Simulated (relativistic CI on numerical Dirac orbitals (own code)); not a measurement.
Sensitivity of the levels of Mt VIII to α and to the nuclear radius

Computed by Dirac-Coulomb-Breit CI, KLI orbitals optimised for each configuration, derivatives by finite differences, unscaled Slater integrals, QED left out (own radial code, finite nucleus).

Configuration list (outside the closed core [Xe] 4f14 5d10 5f14 6s2): 6p6 6d2, 6p6 6d 7s, 6p6 7s2, 6p6 6d 6f, 6p6 7s 7p, 6p6 6d 7p, 6p5 6d3, 6p6 6f 7s. Levels of other configurations are missing.

With x = (α/α₀)² − 1 an excitation energy changes as ω = ω₀ + qx; K = 2q/ω₀ is the relative enhancement. Terms are leading LS components, so labels can repeat. The field-shift factor is F = δν/δ⟨r²⟩ for the transition from the lowest level.

Lowest level 6p6 6d2 3F_2.

| Level | ω₀ (cm⁻¹) | q (cm⁻¹) | F (GHz/fm²) |
| --- | --- | --- | --- |
| 6p6 6d2 3P_0 | 19602 | 2058 | 5.69 |
| 6p6 6d2 3F_3 | 22404 | 19610 | 24.5 |
| 6p6 6d2 3P_2 | 31674 | 15170 | 52.1 |
| 6p6 6d2 3F_4 | 33925 | 22270 | 30.5 |
| 6p6 6d2 3P_1 | 35630 | 19310 | 26.7 |
| 6p6 6d2 1G_4 | 54259 | 35900 | 53.8 |
| 6p6 6d2 3P_2 | 57759 | 29660 | 110 |
| 6p6 6d2 1S_0 | 82144 | 23900 | 132 |
| 6p6 6d 7s 3D_1 | 87520 | -185500 | 1310 |
| 6p6 6d 7s 3D_2 | 92123 | -177200 | 1270 |
| 6p6 6d 7s 3D_3 | 112977 | -166700 | 1350 |
| 6p6 6d 7s 1D_2 | 125350 | -148800 | 1220 |
| 6p6 6d 7p 3F°_2 | 174325 | -152900 | 339 |
| 6p6 6d 7p 3D°_1 | 181638 | -145700 | 340 |
| 6p6 7s2 1S_0 | 190069 | -359000 | 2560 |
| 6p6 6d 7p 3P°_2 | 204782 | -126900 | 361 |
| 6p6 6d 7p 3F°_3 | 205731 | -125100 | 362 |
| 6p6 6d 7p 3D°_2 | 244603 | -27390 | 131 |
| 6p6 6d 7p 3P°_1 | 248058 | -57970 | 260 |
| 6p6 6d 7p 3F°_3 | 249204 | -27280 | 134 |
| 6p6 6d 7p 3P°_0 | 249679 | -124000 | 549 |
| 6p6 7s 7p 3P°_0 | 262633 | -240400 | 1230 |
| 6p6 7s 7p 3P°_1 | 269789 | -251300 | 1300 |

At this charge configurations can still be misplaced by up to about 7 % of their energy. Terms inside the open d or f shell come out 10 to 20 % too wide with unscaled integrals. Levels and lines within the n = 5 or 6 shells can be off by up to 10 % or somewhat more, and those that change n by about 2 %, since core polarisation is missing.

Problem. Which transition from the lowest level has the largest |K|?

Solution. 6p6 6d 7s 3D_1 at 87520 cm⁻¹, K = -4.24.
